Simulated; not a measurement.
Species: Be I. Configuration: [He] 2s2 (the NIST ground configuration).

Method: non-relativistic Kohn-Sham, PBE, spin-polarised, spherical densities, point nucleus; computed with a radial shooting solver on a logarithmic mesh with Libxc functionals.

Energy parts (Ry):
| part | energy |
|---|---|
| total | -29.25990 |
| kinetic | 29.11666 |
| electron-nucleus | -67.27610 |
| Hartree | 14.33756 |
| exchange-correlation | -5.43801 |

Orbitals (lengths in bohr, moments of r in powers of bohr; r(max) is where P^2 peaks):
| orbital | occ. | eigenvalue (Ry) | <1/r> | r(max) |
|---|---|---|---|---|
| 1s | 2 | -7.80522 | 3.661 | 0.2662 |
| 2s | 2 | -0.41224 | 0.5438 | 2.042 |
| 2p | 0 | -0.14842 | 0.4194 | 2.292 |

The highest occupied level is 2s at -5.609 eV. For comparison, the ionisation energy in NIST's Atomic Spectra Database is 9.323 eV (measured). In exact Kohn-Sham theory the highest level is minus the ionisation energy, but local and semilocal functionals leave it too shallow, through self-interaction and a potential that decays too fast; potentials with the right tail come closer.

Time and hardware: the run behind this took 0.09 s (wall time) on one thread (processor not recorded).
